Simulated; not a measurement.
A set of 12 reactions (group exchange), with CCSD(T)/CBS values in kJ/mol:

| reaction | ΔE |
| --- | --- |
| `[SiH3]CC[SeH]` + `[SiH3]Br` → `[SiH3]C[SiH2]Br` + `C[SeH]` | -58.2 |
| `C[Si](C)(C)N` + `C[Si](F)(F)CO` → `C[Si](C)(C)C[Si](C)(F)F` + `NO` | 156.7 |
| `[Cl][SnH]([Cl])[SeH]` + `COCF` → `COC(F)[SeH]` + `[Cl][SnH2][Cl]` | 137.2 |
| `N=[C](O)[AlH2]` + `C[Si](O)([AlH2])S` → `C[Si](O)([AlH2])[AlH2]` + `N=C(O)S` | 134.6 |
| `BC(F)[SiH2][SiH3]` + `C=C=CCC` → `C=C=C[SiH2][SiH3]` + `BC(F)CC` | -15.9 |
| `CC(=N)C[SiH3]` + `C=C` → `C=CC[SiH3]` + `CC=N` | 14.3 |
| `FC#C[SeH]` + `BN=C` → `C=NB[SeH]` + `C#CF` | -105.6 |
| `BC(C)Br` + `[SiH3][SiH2]Cl` → `B[SiH2][SiH2]Cl` + `CCBr` | 47.8 |
| `CCF` + `CBBO` → `CCBBO` + `CF` | 23.6 |
| `FC[SiH](F)S` + `C=N[SiH2]N` → `N[SiH2][SiH](F)S` + `C=NCF` | 61.0 |
| `C[SiH2]O` + `B[SiH2]BO` → `B[SiH2]B[SiH2]C` + `OO` | 584.8 |
| `CBBF` + `CC(C)CO` → `CBC(C)C` + `OCBF` | -48.9 |

Isolated molecules relaxed with PBE0-D4/def2-TZVP; ΔE leaves out vibrations. CCSD(T)/CBS adds triple-zeta CCSD(T) − MP2 to the extrapolated MP2 energy (def2 sets, frozen cores). This one scheme is used for every species. DFT in def2-TZVPP. B3LYP here is the variant with VWN-RPA as its local correlation; programs differ in this. def2 core potentials past Kr. For Br, Se, Sn outer-core shells are correlated without core-valence functions, which leaves a few kJ/mol of doubt a bond. Scalar relativity is left out up to krypton. Each species was taken in one conformer, which may not be the lowest. Close contacts that the SMILES don't draw, and that count in the energies: S···Al 2.50 Å in `C[Si](O)([AlH2])S`; Br···B 2.28 Å in `BC(C)Br`; Cl···B 2.28 Å in `B[SiH2][SiH2]Cl`.

(1) Give the mean, mean absolute and largest difference (level minus CCSD(T)/CBS, kJ/mol) for: PBE-D4, B3LYP-D4, ωB97X-V, ωB97M-V, r2SCAN, PBE0, B3LYP, MP2/def2-TZVPP, SCS-MP2/def2-TZVPP, CCSD/def2-TZVPP, MP2/def2-QZVPP, HF/CBS(def2), MP2/CBS(def2), CCSD/CBS(def2). (Estimate.)

The largest T1 diagnostic in the set is 0.016, for `BN=C` (customary mark 0.02).

CCSD(T)/CBS is a level of theory with its own doubt, and the functionals carry their triple-zeta basis error, so these figures describe this set and don't rank the functionals.

Results:

(1) Computed: 
```tsv
level	mean	mean absolute	largest
PBE-D4	-7.9	12.1	-42.1
B3LYP-D4	-2.2	4.2	-13.0
ωB97X-V	-3.2	4.9	-14.3
ωB97M-V	-0.3	4.3	10.4
r2SCAN	-2.3	4.7	-9.5
PBE0	-4.5	7.2	-17.3
B3LYP	-0.3	4.8	11.0
MP2/def2-TZVPP	3.1	4.6	23.3
SCS-MP2/def2-TZVPP	2.3	4.5	13.8
CCSD/def2-TZVPP	-0.6	2.6	-9.0
MP2/def2-QZVPP	4.1	5.4	27.6
HF/CBS(def2)	5.9	12.6	37.8
MP2/CBS(def2)	4.5	6.2	28.7
CCSD/CBS(def2)	0.9	2.1	6.2
```

Wall times of runs on species here (4 to 23 atoms): PBE-D4/def2-TZVPP single point (48 runs), 0.55 to 9 s each on 2 to 8 threads, plus one NVIDIA H100 GPU for one of the runs; B97M-V/def2-TZVPP single point (34 runs), 1.6 to 27 s each on 2 to 8 threads, plus one NVIDIA H100 GPU for one of the runs; MP2/def2-QZVPP single point (40 runs), 6.5 to 54 s each on 2 to 8 threads, plus one NVIDIA H100 GPU for 2 of the runs; PBE0-D4/def2-TZVP vibrational analysis (33 runs), 4 s to 4.8 min each on 2 to 8 threads, plus one NVIDIA H100 GPU for one of the runs. They ran on various AMD EPYC, Arm Neoverse and Intel Xeon processors (where recorded). Some hosts and some GPUs were shared with other jobs. The program was a development build.
